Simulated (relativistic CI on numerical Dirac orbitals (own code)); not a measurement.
**Energy levels of Ds⁸⁸⁺**

Method of calculation: Dirac-Coulomb-Breit CI, KLI orbitals optimised for each configuration, model QED (radiative potential, 1s self-energy scaled to tabulated hydrogen-like ionisation energies), unscaled Slater integrals (own radial code, finite nucleus).

CI space (outside the closed core [Ne]): 3s2 3p6 3d4, 3s2 3p5 3d5, 3s2 3p4 3d6, 3s 3p6 3d5, 3p6 3d6, 3s 3p5 3d6, 3s2 3p6 3d3 4s, 3s2 3p6 3d3 4p, 3s2 3p6 3d3 4d, 3s2 3p5 3d4 4s, 3s2 3p6 3d3 4f, 3s2 3p6 3d2 4s2, 3s2 3p6 3d2 4s 4p, 3s2 3p6 3d2 4s 4d, 3s2 3p6 3d3 5s, 3s2 3p6 3d2 4p2. Levels of other configurations are missing.

The lowest level is 3s2 3p6 3d4 3P_0, with 62 % of that term; Hund's rules for 3s2 3p6 3d4 give 5D with J = 0, of which the calculation keeps J, while another term leads.

```tsv
No.	Configuration	Term	J	E (10³ cm⁻¹)	%	Next component (%)	Landé g	jj configuration (%)
1	3s2 3p6 3d4	3P	0	0.0	62	21 5D		3d3/2^4 (100)
2	3s2 3p6 3d4	5D	1	3623.0	50	50 3P	1.474	3d3/2^3 3d5/2 (100)
3	3s2 3p6 3d4	1G	4	3749.1	28	27 3F	1.025	3d3/2^3 3d5/2 (100)
4	3s2 3p6 3d4	1D	2	3835.6	23	21 3D	1.141	3d3/2^3 3d5/2 (100)
5	3s2 3p6 3d4	3F	3	3872.7	33	20 3G	1.061	3d3/2^3 3d5/2 (100)
6	3s2 3p6 3d4	5D	2	7344.8	63	16 3P	1.345	3d3/2^2 3d5/2^2 (100)
7	3s2 3p6 3d4	5D	0	7365.0	68	26 1S		3d3/2^2 3d5/2^2 (100)
8	3s2 3p6 3d4	3H	4	7376.4	41	29 5D	1.104	3d3/2^2 3d5/2^2 (100)
9	3s2 3p6 3d4	5D	3	7420.3	46	23 3G	1.182	3d3/2^2 3d5/2^2 (100)
10	3s2 3p6 3d4	3H	5	7427.9	65	35 3G	1.063	3d3/2^2 3d5/2^2 (100)
11	3s2 3p6 3d4	1I	6	7445.5	58	42 3H	1.040	3d3/2^2 3d5/2^2 (100)
12	3s2 3p6 3d4	3F	3	7553.4	44	28 3G	1.002	3d3/2^2 3d5/2^2 (100)
13	3s2 3p6 3d4	3D	1	7553.7	48	36 3P	0.985	3d3/2^2 3d5/2^2 (100)
14	3s2 3p6 3d4	3G	4	7558.9	48	44 1G	1.010	3d3/2^2 3d5/2^2 (100)
15	3s2 3p6 3d4	3F	2	7602.9	34	29 3P	1.040	3d3/2^2 3d5/2^2 (100)
16	3s2 3p6 3d4	3F	2	7784.1	58	25 3P	0.916	3d3/2^2 3d5/2^2 (100)
17	3s2 3p6 3d4	3F	4	7849.3	64	31 1G	1.145	3d3/2^2 3d5/2^2 (100)
18	3s2 3p5 3d5	3F°	4	7865.1	32	23 5D°	1.242	3p3/2^3 3d5/2 (99)
19	3s2 3p5 3d5	3P°	2	7945.9	24	19 3D°	1.200	3p3/2^3 3d5/2 (100)
20	3s2 3p6 3d4	1D	2	8059.9	58	21 3P	1.056	3d3/2^2 3d5/2^2 (99)
21	3s2 3p5 3d5	3D°	3	8083.4	30	16 3F°	1.229	3p3/2^3 3d5/2 (99)
22	3s2 3p6 3d4	1S	0	8324.9	65	35 3P		3d3/2^2 3d5/2^2 (99)
23	3s2 3p5 3d5	3D°	1	8481.5	32	21 3P°	1.031	3p3/2^3 3d5/2 (100)
24	3s2 3p6 3d4	5D	4	11117.7	45	24 3H	1.165	3d3/2 3d5/2^3 (100)
25	3s2 3p6 3d4	5D	3	11140.6	42	37 3F	1.229	3d3/2 3d5/2^3 (100)
26	3s2 3p6 3d4	3H	6	11189.9	58	42 1I	1.067	3d3/2 3d5/2^3 (100)
27	3s2 3p6 3d4	3G	5	11203.3	65	35 3H	1.112	3d3/2 3d5/2^3 (100)
28	3s2 3p6 3d4	3D	1	11218.4	38	31 3P	1.092	3d3/2 3d5/2^3 (100)
29	3s2 3p6 3d4	3F	2	11335.5	45	33 3P	1.021	3d3/2 3d5/2^3 (100)
30	3s2 3p6 3d4	3D	3	11352.0	36	28 1F	1.062	3d3/2 3d5/2^3 (100)
31	3s2 3p5 3d5	7P°	4	11410.1	28	26 5D°	1.312	3p3/2^3 3d3/2^3 3d5/2^2 (99)
32	3s2 3p6 3d4	1S	0	11457.5	57	37 3P		3d3/2 3d5/2^3 (99)
33	3s2 3p5 3d5	3H°	6	11510.6	41	26 5G°	1.142	3p3/2^3 3d3/2^3 3d5/2^2 (100)
34	3s2 3p5 3d5	3F°	3	11511.2	22	19 5P°	1.280	3p3/2^3 3d3/2^3 3d5/2^2 (99)
35	3s2 3p5 3d5	5F°	5	11518.3	29	26 3G°	1.220	3p3/2^3 3d3/2^3 3d5/2^2 (100)
36	3s2 3p5 3d5	3I°	7	11546.6	49	27 5H°	1.119	3p3/2^3 3d3/2^3 3d5/2^2 (100)
37	3s2 3p5 3d5	3F°	2	11555.4	23	18 5P°	1.141	3p3/2^3 3d3/2^3 3d5/2^2 (100)
38	3s2 3p6 3d4	1G	4	11555.9	57	25 3F	1.033	3d3/2 3d5/2^3 (100)
39	3s2 3p6 3d4	3F	3	11575.7	62	33 1F	1.038	3d3/2 3d5/2^3 (100)
40	3s2 3p6 3d4	3P	1	11594.1	83	14 3D	1.336	3d3/2 3d5/2^3 (100)
41	3s2 3p5 3d5	3P°	1	11596.6	28	25 5P°	1.337	3p3/2^3 3d3/2^3 3d5/2^2 (100)
42	3s2 3p5 3d5	3F°	4	11603.1	34	19 1G°	1.108	3p3/2^3 3d3/2^3 3d5/2^2 (100)
43	3s2 3p6 3d4	1D	2	11613.7	45	26 3P	1.096	3d3/2 3d5/2^3 (99)
44	3s2 3p5 3d5	3F°	3	11626.6	21	19 5D°	1.199	3p3/2^3 3d3/2^3 3d5/2^2 (100)
45	3s2 3p5 3d5	3H°	6	11707.5	45	22 1I°	1.114	3p3/2^3 3d3/2^3 3d5/2^2 (100)
46	3s2 3p5 3d5	3F°	4	11731.3	43	17 5F°	1.176	3p3/2^3 3d3/2^3 3d5/2^2 (100)
47	3s2 3p5 3d5	3P°	2	11748.5	22	13 3D°	1.312	3p3/2^3 3d3/2^3 3d5/2^2 (100)
48	3s2 3p5 3d5	3G°	5	11754.4	35	25 3H°	1.117	3p3/2^3 3d3/2^3 3d5/2^2 (99)
49	3s2 3p5 3d5	3D°	3	11765.5	32	25 3F°	1.187	3p3/2^3 3d3/2^3 3d5/2^2 (99)
50	3s2 3p5 3d5	3G°	4	11771.9	25	23 3F°	1.138	3p3/2^3 3d3/2^3 3d5/2^2 (100)
51	3s2 3p5 3d5	3G°	5	11795.2	41	25 3H°	1.092	3p3/2^3 3d3/2^3 3d5/2^2 (100)
52	3s2 3p5 3d5	3D°	2	11844.2	32	23 3F°	1.118	3p3/2^3 3d3/2^3 3d5/2^2 (100)
53	3s2 3p5 3d5	3D°	1	11878.9	36	25 1P°	0.891	3p3/2^3 3d3/2^3 3d5/2^2 (99)
54	3s2 3p5 3d5	3F°	2	11946.5	23	20 1D°	1.139	3p3/2^3 3d3/2^3 3d5/2^2 (99)
55	3s2 3p5 3d5	1F°	3	12013.5	18	18 3G°	1.138	3p3/2^3 3d3/2^3 3d5/2^2 (100)
56	3s2 3p5 3d5	3G°	5	12026.7	39	26 1H°	1.071	3p3/2^3 3d3/2^3 3d5/2^2 (100)
57	3s2 3p5 3d5	3P°	0	12089.3	56	43 5D°		3p3/2^3 3d3/2^3 3d5/2^2 (100)
58	3s2 3p5 3d5	3G°	4	12099.6	31	31 3F°	1.090	3p3/2^3 3d3/2^3 3d5/2^2 (100)
59	3s2 3p5 3d5	3D°	2	12102.8	37	23 3P°	1.144	3p3/2^3 3d3/2^3 3d5/2^2 (99)
60	3s2 3p5 3d5	3D°	1	12163.6	24	22 5P°	1.196	3p3/2^3 3d3/2^3 3d5/2^2 (100)
61	3s2 3p5 3d5	3P°	1	12245.2	40	29 3D°	1.019	3p3/2^3 3d3/2^3 3d5/2^2 (99)
62	3s2 3p5 3d5	3F°	3	12260.8	39	28 1F°	1.044	3p3/2^3 3d3/2^3 3d5/2^2 (99)
63	3s2 3p5 3d5	3F°	3	12269.6	24	22 3G°	1.040	3p3/2^3 3d3/2^3 3d5/2^2 (99)
64	3s2 3p5 3d5	1G°	4	12290.2	28	25 3H°	1.011	3p3/2^3 3d3/2^3 3d5/2^2 (99)
65	3s2 3p5 3d5	3P°	0	12297.5	76	16 5D°		3p3/2^3 3d3/2^3 3d5/2^2 (99)
66	3s2 3p5 3d5	3D°	2	12300.5	30	18 1D°	1.099	3p3/2^3 3d3/2^3 3d5/2^2 (99)
67	3s2 3p5 3d5	3F°	3	12375.3	29	23 3G°	1.023	3p3/2^3 3d3/2^3 3d5/2^2 (99)
68	3s2 3p5 3d5	3D°	1	12402.7	27	21 3P°	1.250	3p3/2^3 3d3/2^3 3d5/2^2 (100)
69	3s2 3p5 3d5	3D°	2	12425.0	31	26 3F°	1.053	3p3/2^3 3d3/2^3 3d5/2^2 (99)
70	3s2 3p6 3d4	3F	4	14990.3	44	19 1G	1.161	3d5/2^4 (100)
```

Energies count from the lowest computed level; ° marks odd parity. Filled j subshells are mostly left out of the jj labels.

The mean weight of the leading LS term, summed over parents, in these 70 levels is 41 %, and that of the leading jj configuration (from the same eigenvectors) 100 %, so jj coupling describes them better and the LS labels are nominal.

At this charge energies of transitions that change n are usually good to better than 1 %, and those within a shell (Δn = 0) to a few per cent.

LS names give the leading component of a level, which can be under half, so a name can repeat, a term be missing and a line seem to break the LS rules.

Timing: the calculation behind this needed 2.4 s of wall time on one thread (processor not recorded).
